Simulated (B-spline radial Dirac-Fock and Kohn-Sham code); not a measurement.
How the binding energies of Ac⁷³⁺ add up

System: the Ac⁷³⁺ ion in the configuration [Ne] 3s2 3p4; nuclear rms radius 5.6697 fm (A = 227).

Level of theory: Dirac-Fock ΔSCF + Breit + QED; a B-spline atomic structure program. Electron correlation is not included. Energies are counted from the vacuum level. Subshells whose hole state is unreliable or did not converge are left out.

All terms are in eV, carry their sign (relaxation lowers the binding energy) and add up to the binding energy; ⟨r⟩ is the mean radius of the orbital in the initial state.

```
subshell  −ε (Koopmans)  relaxation    Breit      QED  binding energy  ⟨r⟩ (bohr)
      1s       114035.5      -36.57  -425.02  -228.17        113345.7       0.014
      2s        26259.7       -7.41   -51.53   -37.92         26162.8       0.059
   2p1/2        25557.9      -10.21   -83.42    -2.72         25461.6       0.048
      3s        10446.7       -0.86   -12.62   -10.29         10422.9       0.145
      3p         9596.9       -0.91   -13.92    -1.57          9580.5       0.150
```

For the deepest level, K (1s), the Breit terms make up -0.375 % of the binding energy, QED -0.201 % and orbital relaxation -0.032 %.

Going to the tabulated ground configuration of the next ion removes an electron from M2,3 (3p), computed at 9580.5 eV. NIST lists 9290 ± 90 eV as the ionisation energy of this species (theoretical), -290.48 eV from the computed value. Where a p, d or f shell is open in either ion the computed value averages over both j values and all terms, while the table refers to the lowest levels; that difference holds spin-orbit splitting (largest in heavy or highly charged ions), term energies where several electrons share open shells, and correlation, and it can reach 10 % or more.
